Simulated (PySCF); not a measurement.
PySCF input (M06-2X/def2-TZVPD) for a single point on an excited triplet of PbCl⁺, whose ground state is a closed-shell singlet. The run is in C2v, so the two π components can be filled unequally, and the printed HOMO-LUMO gap is taken across both spins:

```python
from pyscf import gto, scf, dft

mol = gto.M(
    atom='''
    Pb   -0.00000000   -0.00000000   -0.40746333
    Cl    0.00000000    0.00000000    1.96541136
    ''',
    basis='def2-tzvpd',
    ecp='def2-tzvp',
    charge=1,
    spin=2,
    symmetry='C2v',
    verbose=4,
)

mf = dft.UKS(mol, xc='m062x').density_fit(auxbasis='def2-universal-jkfit')
mf.grids.level = 4
mf.conv_tol = 1e-9
mf.max_cycle = 100
mf.max_memory = 1500
mf.kernel()
if not mf.converged:
    mf = mf.newton()
    mf.kernel(mf.make_rdm1())
mf.analyze()
```

Output:

```
ECP def2-tzvp not found for  Cl
PySCF version 2.14.0

[INPUT] verbose = 4
[INPUT] num. atoms = 2
[INPUT] num. electrons = 38
[INPUT] charge = 1
[INPUT] spin (= nelec alpha-beta = 2S) = 2
[INPUT] symmetry C2v subgroup None
[INPUT] Mole.unit = angstrom
[INPUT] Symbol           X                Y                Z      unit          X                Y                Z       unit  Magmom
[INPUT]  1 Pb     0.000000000000   0.000000000000  -0.407463330000 AA    0.000000000000   0.000000000000  -0.769994099503 Bohr   0.0
[INPUT]  2 Cl     0.000000000000   0.000000000000   1.965411360000 AA    0.000000000000   0.000000000000   3.714089192509 Bohr   0.0

nuclear repulsion = 83.4061224211043
point group symmetry = Coov, use subgroup C2v
symmetry origin: [0.0000000e+00 0.0000000e+00 1.1452886e-09]
symmetry axis x: [1. 0. 0.]
symmetry axis y: [0. 1. 0.]
symmetry axis z: [0. 0. 1.]
num. orbitals of irrep A1 = 44
num. orbitals of irrep A2 = 10
num. orbitals of irrep B1 = 24
num. orbitals of irrep B2 = 24
number of shells = 34
number of NR pGTOs = 169
number of NR cGTOs = 102
basis = def2-tzvpd
ecp = def2-tzvp

******** <class 'pyscf.df.df_jk.DFSymAdaptedUKS'> ********
method = DFSymAdaptedUKS
initial guess = minao
damping factor = 0
level_shift factor = 0
DIIS = <class 'pyscf.scf.diis.CDIIS'>
diis_start_cycle = 1
diis_space = 8
diis_damp = 0
SCF conv_tol = 1e-09
SCF conv_tol_grad = None
SCF max_cycles = 100
direct_scf = False
number electrons alpha = 20  beta = 18
XC library pyscf.dft.libxc version 7.1.2
    S. Lehtola, C. Steigemann, M. J. T. Oliveira, and M. A. L. Marques,  SoftwareX 7, 1–5 (2018)
XC functionals = m062x
    Y. Zhao and D. G. Truhlar,  Theor. Chem. Acc. 120, 215 (2008)
    Y. Zhao and D. G. Truhlar,  Theor. Chem. Acc. 120, 215 (2008)
radial grids:
    Treutler-Ahlrichs [JCP 102, 346 (1995); DOI:10.1063/1.469408] (M4) radial grids

becke partition: Becke, JCP 88, 2547 (1988); DOI:10.1063/1.454033
pruning grids: <function nwchem_prune>
grids dens level: 4
symmetrized grids: C2v
atomic radii adjust function: <function treutler_atomic_radii_adjust>
small_rho_cutoff = 0
Freeze 0 electrons in irreps []
    38 free electrons in irreps A1 A2 B1 B2
[...]
WARN: beta-B2 LUMO -0.452824647299469 < system HOMO -0.416038734016317

Extra cycle  E= -652.576487537263  delta_E= -3.27e-11  |g|= 3.23e-06  |ddm|= 1.55e-05
converged SCF energy = -652.576487537263  <S^2> = 2.0078391  2S+1 = 3.0052215
**** SCF Summaries ****
Total Energy =                        -652.576487537263347
Nuclear Repulsion Energy =              83.406122421104342
One-electron Energy =                -1127.941767091311704
Two-electron Energy =                  391.959157132944028
Two-electron Coulomb Energy =          435.923544091193833
DFT Exchange-Correlation Energy =      -43.964386958249818
HOMO-LUMO gap [eV] =                    -1.000995686446102
Wave-function symmetry = A2
alpha occupancy for each irrep:     A1   A2   B1   B2
                                    10    1    5    4
beta  occupancy for each irrep:     A1   A2   B1   B2
                                    10    1    4    3
**** MO energy ****
alpha MO #1 (A1 #1), energy= -102.96444997593 occ= 1
alpha MO #2 (A1 #2), energy= -10.1216346382706 occ= 1
alpha MO #3 (B2 #1), energy= -7.85779998493672 occ= 1
alpha MO #4 (A1 #3), energy= -7.83778097195167 occ= 1
alpha MO #5 (B1 #1), energy= -7.83657144811473 occ= 1
alpha MO #6 (A1 #4), energy= -5.93757835824658 occ= 1
alpha MO #7 (B2 #2), energy= -3.74003289333637 occ= 1
alpha MO #8 (A1 #5), energy= -3.73698015469324 occ= 1
alpha MO #9 (B1 #2), energy= -3.72722541073242 occ= 1
alpha MO #10 (A1 #6), energy= -1.25096686793748 occ= 1
alpha MO #11 (B2 #3), energy= -1.18798785655107 occ= 1
alpha MO #12 (A1 #7), energy= -1.18094612439143 occ= 1
alpha MO #13 (A2 #1), energy= -1.18047061784488 occ= 1
alpha MO #14 (B1 #3), energy= -1.17919547584336 occ= 1
alpha MO #15 (A1 #8), energy= -1.16560788439612 occ= 1
alpha MO #16 (A1 #9), energy= -0.821715544340762 occ= 1
alpha MO #17 (B2 #4), energy= -0.735537623350683 occ= 1
alpha MO #18 (B1 #4), energy= -0.690073285152653 occ= 1
alpha MO #19 (A1 #10), energy= -0.647303430551901 occ= 1
alpha MO #20 (B1 #5), energy= -0.416038734016317 occ= 1
alpha MO #21 (B2 #5), energy= -0.274731666291522 occ= 0
alpha MO #22 (A1 #11), energy= -0.197194438831544 occ= 0
alpha MO #23 (A1 #12), energy= -0.13548137055941 occ= 0
alpha MO #24 (B2 #6), energy= -0.0888007210661801 occ= 0
alpha MO #25 (A1 #13), energy= -0.0847024209850735 occ= 0
alpha MO #26 (B1 #6), energy= -0.0809484894175911 occ= 0
alpha MO #27 (A2 #2), energy= -0.0768293429259921 occ= 0
alpha MO #28 (A1 #14), energy= -0.0758535418209765 occ= 0
alpha MO #29 (B2 #7), energy= -0.0614216252894204 occ= 0
alpha MO #30 (B1 #7), energy= -0.0493667116247414 occ= 0
alpha MO #31 (A1 #15), energy= -0.0455547238501934 occ= 0
alpha MO #32 (A1 #16), energy= -0.0286011232450584 occ= 0
alpha MO #33 (B2 #8), energy= 0.00127165282152752 occ= 0
alpha MO #34 (B1 #8), energy= 0.0143728611124381 occ= 0
alpha MO #35 (A2 #3), energy= 0.0149504828394693 occ= 0
alpha MO #36 (A1 #17), energy= 0.0163671545623311 occ= 0
alpha MO #37 (B2 #9), energy= 0.0445912144435168 occ= 0
alpha MO #38 (A1 #18), energy= 0.0572080440606236 occ= 0
alpha MO #39 (B1 #9), energy= 0.0582214912302419 occ= 0
alpha MO #40 (A2 #4), energy= 0.11598552006354 occ= 0
alpha MO #41 (A1 #19), energy= 0.120294189480365 occ= 0
alpha MO #42 (A1 #20), energy= 0.12278897506697 occ= 0
alpha MO #43 (B2 #10), energy= 0.17163326437548 occ= 0
alpha MO #44 (A1 #21), energy= 0.175026448426624 occ= 0
alpha MO #45 (B1 #10), energy= 0.175848727352459 occ= 0
alpha MO #46 (A1 #22), energy= 0.234056883252649 occ= 0
alpha MO #47 (B2 #11), energy= 0.297421641262918 occ= 0
alpha MO #48 (B1 #11), energy= 0.311209900989487 occ= 0
alpha MO #49 (A1 #23), energy= 0.338528952888401 occ= 0
alpha MO #50 (A2 #5), energy= 0.383153284919223 occ= 0
alpha MO #51 (A1 #24), energy= 0.384454209687788 occ= 0
alpha MO #52 (B2 #12), energy= 0.391310492414057 occ= 0
alpha MO #53 (B1 #12), energy= 0.406383017038424 occ= 0
alpha MO #54 (B2 #13), energy= 0.465431814760192 occ= 0
alpha MO #55 (B1 #13), energy= 0.480903605504347 occ= 0
alpha MO #56 (A1 #25), energy= 0.484330779356159 occ= 0
alpha MO #57 (A2 #6), energy= 0.49133199617476 occ= 0
alpha MO #58 (B1 #14), energy= 0.544983918647766 occ= 0
alpha MO #59 (A1 #26), energy= 0.549334982222074 occ= 0
alpha MO #60 (B2 #14), energy= 0.549569191774332 occ= 0
alpha MO #61 (A1 #27), energy= 0.609677444768932 occ= 0
alpha MO #62 (B2 #15), energy= 0.643288745809279 occ= 0
alpha MO #63 (B1 #15), energy= 0.657039890829914 occ= 0
alpha MO #64 (A1 #28), energy= 0.692339481562349 occ= 0
alpha MO #65 (A1 #29), energy= 0.888200723005299 occ= 0
alpha MO #66 (A2 #7), energy= 0.898325524464694 occ= 0
alpha MO #67 (A1 #30), energy= 0.901252134277699 occ= 0
alpha MO #68 (B1 #16), energy= 0.916916502650761 occ= 0
alpha MO #69 (B2 #16), energy= 0.91960229568685 occ= 0
alpha MO #70 (A1 #31), energy= 1.13159552288492 occ= 0
alpha MO #71 (A1 #32), energy= 1.65013366330983 occ= 0
alpha MO #72 (A2 #8), energy= 1.65150887820633 occ= 0
alpha MO #73 (B2 #17), energy= 1.71050730890059 occ= 0
alpha MO #74 (B1 #17), energy= 1.7442880063568 occ= 0
alpha MO #75 (A1 #33), energy= 1.74796779940043 occ= 0
alpha MO #76 (A2 #9), energy= 1.7750082834031 occ= 0
alpha MO #77 (A1 #34), energy= 1.78034655350456 occ= 0
alpha MO #78 (B2 #18), energy= 1.79492218939636 occ= 0
alpha MO #79 (B1 #18), energy= 1.79772811694385 occ= 0
alpha MO #80 (B2 #19), energy= 1.82261322939573 occ= 0
alpha MO #81 (B1 #19), energy= 1.85302401186056 occ= 0
alpha MO #82 (B1 #20), energy= 1.89642831007728 occ= 0
alpha MO #83 (B2 #20), energy= 1.89815372437245 occ= 0
alpha MO #84 (A1 #35), energy= 1.95709264572054 occ= 0
alpha MO #85 (A2 #10), energy= 1.96068562251638 occ= 0
alpha MO #86 (B2 #21), energy= 1.9888300062261 occ= 0
alpha MO #87 (B1 #21), energy= 2.03277621340416 occ= 0
alpha MO #88 (A1 #36), energy= 2.13675858775025 occ= 0
alpha MO #89 (B2 #22), energy= 2.14140885007893 occ= 0
alpha MO #90 (B1 #22), energy= 2.17459907351431 occ= 0
alpha MO #91 (A1 #37), energy= 2.17857858737951 occ= 0
alpha MO #92 (A1 #38), energy= 2.27954954595863 occ= 0
alpha MO #93 (A1 #39), energy= 2.91747903655798 occ= 0
alpha MO #94 (B2 #23), energy= 10.4869927673982 occ= 0
alpha MO #95 (B1 #23), energy= 10.532425381568 occ= 0
alpha MO #96 (A1 #40), energy= 10.7531978273939 occ= 0
alpha MO #97 (A1 #41), energy= 25.0361564458182 occ= 0
alpha MO #98 (A1 #42), energy= 35.0809806255895 occ= 0
alpha MO #99 (B2 #24), energy= 35.3546826055801 occ= 0
alpha MO #100 (B1 #24), energy= 35.3583934912406 occ= 0
alpha MO #101 (A1 #43), energy= 35.5261640591881 occ= 0
alpha MO #102 (A1 #44), energy= 124.290176148288 occ= 0
```
